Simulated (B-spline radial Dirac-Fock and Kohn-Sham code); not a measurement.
# Ds⁹⁺: L2-M45M45 lines in intermediate coupling

System: the Ds⁹⁺ ion, configuration [Rn] 5f14 6d1 (predicted ground configuration).

The run's input, task.json:

```json
{"items": [{
  "Z": 110,
  "q": 9,
  "cfg": [[1, 0, 2], [2, 0, 2], [2, 1, 6], [3, 0, 2], [3, 1, 6], [3, 2, 10], [4, 0, 2], [4, 1, 6], [4, 2, 10], [4, 3, 14], [5, 0, 2], [5, 1, 6], [5, 2, 10], [5, 3, 14], [6, 0, 2], [6, 1, 6], [6, 2, 1]],
  "A": 282,
  "rrms": 6.0522,
  "do": ["binding", "quiet", "double"]
}]}
```

Launch: `python xray_run.py task.json out`

Calculated with a radial atomic solver, using Dirac-Fock (average of configuration) total-energy differences with a finite nucleus, the Breit interaction including its frequency dependence, and self-energy and vacuum-polarisation corrections. The two-hole levels come from diagonalising the Coulomb interaction among the jj configurations; intensities are independent-particle Coulomb rates. Kinetic energies are from the vacuum level. No correlation. Open outer shells are spectators and are not coupled to the holes.

```tsv
kinetic energy (eV)	J	leading jj holes (weight)	leading LS term (weight)	intensity (%)
22866.9	0	M4M4 (1.00)	³P0 (0.57)	1.4
22904.6	2	M4M4 (1.00)	³F2 (0.65)	18.6
23298.8	4	M4M5 (1.00)	¹G4 (0.82)	67.2
23299.7	1	M4M5 (1.00)	³P1 (1.00)	0.9
23307.0	2	M4M5 (1.00)	³P2 (0.51)	1.2
23322.5	3	M4M5 (1.00)	³F3 (1.00)	8.3
23680.3	0	M5M5 (1.00)	¹S0 (0.57)	0.1
23713.0	2	M5M5 (1.00)	¹D2 (0.48)	1.4
23726.3	4	M5M5 (1.00)	³F4 (0.82)	0.9
```

The strongest line, by its leading LS label ¹G4, lies at 23298.8 eV. The mean weight of the leading component is 1.00 in jj and 0.71 in LS coupling, so jj labels describe these levels better.
